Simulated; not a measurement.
**Molecular dynamics of CH6NPSi**

Input file:

```yaml
crystal:
  periodic: [false, false, false]
  atoms:
    - { symbol: P, position_ang: [0.240873, 1.824566, -0.678592] }
    - { symbol: "N", position_ang: [-0.278892, 0.110001, -0.794339] }
    - { symbol: C, position_ang: [-0.701044, -0.587812, 0.502082] }
    - { symbol: Si, position_ang: [0.815462, -1.20439, -0.296519] }
    - { symbol: H, position_ang: [0.455134, 1.885799, 0.722945] }
    - { symbol: H, position_ang: [-1.068043, 2.33218, -0.529117] }
    - { symbol: H, position_ang: [-1.662289, -1.112212, 0.427216] }
    - { symbol: H, position_ang: [-0.626426, -0.012788, 1.435995] }
    - { symbol: H, position_ang: [0.835737, -2.374763, -1.137194] }
    - { symbol: H, position_ang: [2.072589, -0.911781, 0.350522] }
basis:
  gaussian: { orbitals: STO-3G }
hamiltonian:
  xc: pbe0
md:
  timestep: 3.0
  n_steps: 40
  ensemble: nve_milne
  temperature: 300.0
  initial_velocities: maxwell_boltzmann
  seed: 15483
scf:
  lower_state_search: "off"
```

Command:

```bash
$ dft run input.yaml --threads 1 --pin off --max-ram 2048MiB --backend cpu --events-out ev --progress --plain --runs-dir out
```

It starts from a relaxed structure.

Output, in part (one step line in 2, the closing report, with atoms numbered from 0):

```
md step     0: t =     0.00 fs  T =   300.0 K  F+E_penalty+E_count = -19551.37508721 eV  E_kin = 0.310224 eV  conserved = -19551.06486321 eV  (12 SCF iters)
md step     2: t =     6.00 fs  T =   261.9 K  F+E_penalty+E_count = -19551.00869784 eV  E_kin = 0.270826 eV  conserved = -19550.73787175 eV  (19 SCF iters)
md step     4: t =    12.00 fs  T =  2911.5 K  F+E_penalty+E_count = -19543.38443002 eV  E_kin = 3.010741 eV  conserved = -19540.37368913 eV  (17 SCF iters)
md step     6: t =    18.00 fs  T = 26955.4 K  F+E_penalty+E_count = -19534.57869300 eV  E_kin = 27.874076 eV  conserved = -19506.70461667 eV  (26 SCF iters)
md step     8: t =    24.00 fs  T = 265360.8 K  F+E_penalty+E_count = -19530.07009551 eV  E_kin = 274.404318 eV  conserved = -19255.66577796 eV  (43 SCF iters)
md step    10: t =    30.00 fs  T = 324101.7 K  F+E_penalty+E_count = -19526.28795994 eV  E_kin = 335.147039 eV  conserved = -19191.14092136 eV  (36 SCF iters)
md step    12: t =    36.00 fs  T = 156220.3 K  F+E_penalty+E_count = -19523.48621526 eV  E_kin = 161.544285 eV  conserved = -19361.94192995 eV  (35 SCF iters)
md step    14: t =    42.00 fs  T = 253259.9 K  F+E_penalty+E_count = -19522.95704317 eV  E_kin = 261.890955 eV  conserved = -19261.06608865 eV  (45 SCF iters)
md step    16: t =    48.00 fs  T = 321686.0 K  F+E_penalty+E_count = -19525.57949147 eV  E_kin = 332.649093 eV  conserved = -19192.93039868 eV  (33 SCF iters)
md step    18: t =    54.00 fs  T = 160315.7 K  F+E_penalty+E_count = -19523.66515260 eV  E_kin = 165.779255 eV  conserved = -19357.88589740 eV  (30 SCF iters)
md step    20: t =    60.00 fs  T = 254678.9 K  F+E_penalty+E_count = -19518.62862906 eV  E_kin = 263.358351 eV  conserved = -19255.27027828 eV  (45 SCF iters)
md step    22: t =    66.00 fs  T = 321310.8 K  F+E_penalty+E_count = -19511.27361960 eV  E_kin = 332.261041 eV  conserved = -19179.01257825 eV  (58 SCF iters)
md step    24: t =    72.00 fs  T = 164149.3 K  F+E_penalty+E_count = -19516.84509855 eV  E_kin = 169.743461 eV  conserved = -19347.10163776 eV  (53 SCF iters)
md step    26: t =    78.00 fs  T = 291400.4 K  F+E_penalty+E_count = -19493.48103391 eV  E_kin = 301.331327 eV  conserved = -19192.14970705 eV  (129 SCF iters)
md step    28: t =    84.00 fs  T = 403020.9 K  F+E_penalty+E_count = -19505.30000299 eV  E_kin = 416.755809 eV  conserved = -19088.54419415 eV  (116 SCF iters)
md step    30: t =    90.00 fs  T = 740264.6 K  F+E_penalty+E_count = -19506.89942619 eV  E_kin = 765.492852 eV  conserved = -18741.40657403 eV  (81 SCF iters)
md step    32: t =    96.00 fs  T = 815827.5 K  F+E_penalty+E_count = -19509.41213999 eV  E_kin = 843.630880 eV  conserved = -18665.78125965 eV  (166 SCF iters)
md step    34: t =   102.00 fs  T = 419577.3 K  F+E_penalty+E_count = -19502.18801130 eV  E_kin = 433.876453 eV  conserved = -19068.31155859 eV  (89 SCF iters)
md step    36: t =   108.00 fs  T = 753353.6 K  F+E_penalty+E_count = -19504.10554404 eV  E_kin = 779.027876 eV  conserved = -18725.07766848 eV  (133 SCF iters)
md step    38: t =   114.00 fs  T = 833552.8 K  F+E_penalty+E_count = -19501.16993090 eV  E_kin = 861.960284 eV  conserved = -18639.20964672 eV  (197 SCF iters)
md step    40: t =   120.00 fs  T = 439361.5 K  F+E_penalty+E_count = -19496.13199898 eV  E_kin = 454.334984 eV  conserved = -19041.79701479 eV  (241 SCF iters)
Total energy: -19496.13204812 eV, -716.4696378155 hartree
Atom 0 at     0.857890     2.013976    -1.491059 Å, force     3.006524     3.564434    -6.745673 eV/Å
Atom 1 at     5.762584     4.037132     0.431921 Å, force    -0.053859    -0.021795    -0.028623 eV/Å
Atom 2 at     1.633770     2.940263    -3.258560 Å, force    -2.953717    -3.541632     6.774248 eV/Å
Atom 3 at    -0.492267    -5.563886    -2.089815 Å, force    -3.818927     0.199646    -2.654643 eV/Å
Atom 4 at    -6.414170     7.303790    13.413434 Å, force     0.024236     0.007259    -0.012384 eV/Å
Atom 5 at     0.045105     9.375674    10.224874 Å, force    -0.024115    -0.008406     0.011363 eV/Å
Atom 6 at  -152.058203   -67.729137   -14.345833 Å, force     0.000029     0.000025     0.000022 eV/Å
Atom 7 at   -42.216464    51.738676   110.518046 Å, force    -0.000015    -0.000028    -0.000034 eV/Å
Atom 8 at   108.703608    23.618596   -12.458383 Å, force    -0.000131    -0.000033     0.000014 eV/Å
Atom 9 at    -2.348984    -5.466777    -3.380656 Å, force     3.819974    -0.199471     2.655710 eV/Å
Dipole moment:     5.118827    -3.279961    -6.650875 e Å
```

All steps were run. The conserved energy changed by up to 110000 meV per atom, so the integration failed: the time step of 3 fs is too long for the fastest motions that this run met, and the later frames carry no physical meaning.

Parted: P1–N2 1.80 → 5.64 Å, P1–H5 1.42 → 17.41 Å, P1–H6 1.41 → 13.86 Å, N2–C3 1.53 → 5.65 Å, N2–Si4 1.78 → 11.73 Å, C3–Si4 1.82 → 8.84 Å. It ends as CP + H + H + H + H + H + H + N + Si. Pairs count as bonded within 1.25 times the sum of covalent radii (0.12 Å more for H–H).

Last frame:

```xyz
10
Properties=species:S:1:pos:R:3
P 0.858 2.014 -1.491
N 5.763 4.037 0.432
C 1.634 2.940 -3.259
Si -0.492 -5.564 -2.090
H -6.414 7.304 13.413
H 0.045 9.376 10.225
H -152.058 -67.729 -14.346
H -42.217 51.739 110.518
H 108.704 23.619 -12.458
H -2.349 -5.467 -3.381
```

Time of the run: 98 s on 1 thread of Intel(R) Xeon(R) Platinum 8259CL CPU @ 2.50GHz (Skylake/Cascade Lake) (shared host), peak memory 0.12 GiB.
